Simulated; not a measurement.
All-electron atom: Ac13+ in [Xe] 4f14 5d8. Calculated with a radial shooting solver on a logarithmic mesh with Libxc functionals: Dirac Kohn-Sham, relativistic LDA (MacDonald-Vosko exchange, VWN5 correlation), spin-unpolarised, spherical densities, finite nucleus; open shells fill j = l - 1/2 first; Fermi nuclear charge, rms radius 5.6697 fm.

Normalised radial functions P(r) = r R(r) (large component), r in bohr:

| r | 4f5/2 | 5s1/2 | 5p3/2 |
|---|---|---|---|
| 0.0008493 | 0.0000 | 0.1184 | 0.0020 |
| 0.001115 | 0.0000 | 0.1416 | 0.0032 |
| 0.001463 | 0.0000 | 0.1677 | 0.0053 |
| 0.001921 | 0.0000 | 0.1959 | 0.0087 |
| 0.002501 | 0.0000 | 0.2239 | 0.0140 |
| 0.003283 | 0.0000 | 0.2508 | 0.0225 |
| 0.004309 | 0.0000 | 0.2712 | 0.0360 |
| 0.005656 | 0.0000 | 0.2785 | 0.0566 |
| 0.007423 | 0.0001 | 0.2635 | 0.0872 |
| 0.009744 | 0.0003 | 0.2156 | 0.1309 |
| 0.01279 | 0.0008 | 0.1248 | 0.1893 |
| 0.01679 | 0.0022 | -0.0118 | 0.2605 |
| 0.02204 | 0.0055 | -0.1810 | 0.3339 |
| 0.02892 | 0.0135 | -0.3419 | 0.3849 |
| 0.03796 | 0.0322 | -0.4214 | 0.3728 |
| 0.04943 | 0.0718 | -0.3389 | 0.2557 |
| 0.06489 | 0.1549 | -0.0501 | 0.0058 |
| 0.08517 | 0.3108 | 0.3511 | -0.3160 |
| 0.1118 | 0.5692 | 0.5947 | -0.5317 |
| 0.1467 | 0.9330 | 0.3806 | -0.4129 |
| 0.1926 | 1.3387 | -0.2732 | 0.0954 |
| 0.2528 | 1.6408 | -0.8199 | 0.6584 |
| 0.3318 | 1.6781 | -0.5927 | 0.7077 |
| 0.4356 | 1.4002 | 0.3877 | 0.0227 |
| 0.5717 | 0.9257 | 1.2893 | -0.9118 |
| 0.7444 | 0.4755 | 1.3963 | -1.3450 |
| 0.9771 | 0.1715 | 0.8620 | -1.0790 |
| 1.283 | 0.0403 | 0.3114 | -0.5203 |
| 1.684 | 0.0054 | 0.0609 | -0.1438 |
| 2.21 | 0.0003 | 0.0055 | -0.0201 |
| 2.9 | 0.0000 | 0.0002 | -0.0012 |

4f5/2: eigenvalue -511.46 eV, 0 radial nodes, <r> = 0.374 bohr, 90 % of the charge inside 0.583 bohr. 5s1/2: eigenvalue -459.88 eV, 4 radial nodes at r = 0.0164, 0.0672, 0.174, 0.396 bohr, <r> = 0.707 bohr, 90 % of the charge inside 0.997 bohr. 5p3/2: eigenvalue -359.78 eV, 3 radial nodes at r = 0.0652, 0.185, 0.438 bohr, <r> = 0.807 bohr, 90 % of the charge inside 1.14 bohr.

Run time: the run behind this took 0.14 s (wall time) on one thread (processor not recorded).
